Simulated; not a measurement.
Coupled-cluster diagnostics for TaSi6⁺.

Geometry of the singlet (PBE-D4/def2-SVP):

```xyz
7

Ta   -0.559    0.732    1.257
Si   -1.768   -1.446    0.334
Si    1.602    1.327    0.159
Si    1.710   -0.642    1.411
Si   -1.804    0.539   -0.897
Si    0.464   -1.305   -0.525
Si    0.355    0.795   -1.739
```

In the def2 sets Ta takes a core potential; there is no spin–orbit coupling. Correlated methods freeze 30 core orbitals; core or outer-core shells of Ta are correlated, in sets that lack core-valence functions. No other spin state of charge 1 was run. Another isomer (singlet) lies 1.08 eV lower at PBE0-D4/def2-TZVP; other spin states weren't run for this one.

Q: Estimate the CCSD(T) correlation energy, the shares of MP2 and (T), T1 and the reference's ⟨S²⟩ for: charge 1, singlet, own geometry in def2-SVP; and the rough time on 4 threads of Arm Neoverse V2 on a shared host.

A: 
```csv
state,basis,correlation (eV),MP2 share (%),(T) share (%),T1,⟨S²⟩ (pure),wall time,remarks
"charge 1, singlet, own geometry",def2-SVP,-26.193,98.4,9.2,0.040,0.00 (0.00),24 s,restricted SCF unstable
```
Customary marks for T1 are 0.02 (closed shells), 0.045 (open shells) and about 0.05 (3d metals). T1 exceeds 0.02 in 1 of 1 rows and 0.045 in 0; the higher it lies, the less the single-reference result can be trusted.
